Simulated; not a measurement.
In(H)(OH)2(SH2) (H₅InO₂S), SMILES S.[OH][InH][OH] (of its parts, which are bonded in the computed structure), neutral, multiplicity 1. Atoms are numbered in the order given.

```xyz
9

In     0.6255     0.3022    -0.3333
H      1.9181    -0.4942    -1.1369
O      0.5940     0.9928     1.5777
H      1.4267     0.8717     2.0533
O     -0.9804     1.2169    -1.1795
H     -0.9696     1.2163    -2.1459
S     -1.4921    -1.3381     0.7376
H     -1.0914    -0.4742     1.7135
H     -2.0578    -0.3342     0.0081
```
Charge 0, spin multiplicity 1.

Geometry optimised at B3LYP-D3(BJ)/def2-SVP. The structure was generated by enumeration; whether it is a known compound was not checked. The def2 effective core potentials stand for the cores of In; spin–orbit coupling is left out. The values are those of a single conformer.

Two levels are set side by side: PBE-D3(BJ)/def2-SVP and B3LYP-D3(BJ)/def2-SVP. Each level has its own optimised geometry; the coordinates shown are those of the second. Differences are taken from unrounded values.

```json
[
 {"quantity": "mean bond length (Å)", "B3LYP-D3(BJ)": "1.666"},
 {"quantity": "bond In1–O3 (Å)", "B3LYP-D3(BJ)": "2.032"},
 {"quantity": "bond In1–O5 (Å)", "B3LYP-D3(BJ)": "2.033"},
 {"quantity": "bond In1–S7 (Å)", "B3LYP-D3(BJ)": "2.885"},
 {"quantity": "bond In1–H2 (Å)", "B3LYP-D3(BJ)": "1.718"},
 {"quantity": "bond O3–H4 (Å)", "B3LYP-D3(BJ)": "0.966"},
 {"quantity": "bond O5–H6 (Å)", "B3LYP-D3(BJ)": "0.966"},
 {"quantity": "bond S7–H8 (Å)", "B3LYP-D3(BJ)": "1.364"},
 {"quantity": "bond S7–H9 (Å)", "B3LYP-D3(BJ)": "1.364"}
]
```

**Question.** What does PBE-D3(BJ) give, and how far is it from B3LYP-D3(BJ)? (An estimate is asked for; the answer gives what the named calculation found.)

**Answer.** 
```csv
quantity,PBE-D3(BJ),PBE-D3(BJ) minus B3LYP-D3(BJ)
mean bond length (Å),1.676,0.010
bond In1–O3 (Å),2.058,0.026
bond In1–O5 (Å),2.058,0.026
bond In1–S7 (Å),2.831,-0.054
bond In1–H2 (Å),1.723,0.005
bond O3–H4 (Å),0.976,0.010
bond O5–H6 (Å),0.976,0.010
bond S7–H8 (Å),1.392,0.028
bond S7–H9 (Å),1.392,0.028
```

Exact exchange shortens and stiffens bonds; PBE has none. Differences between two approximate levels are no errors against the true value.
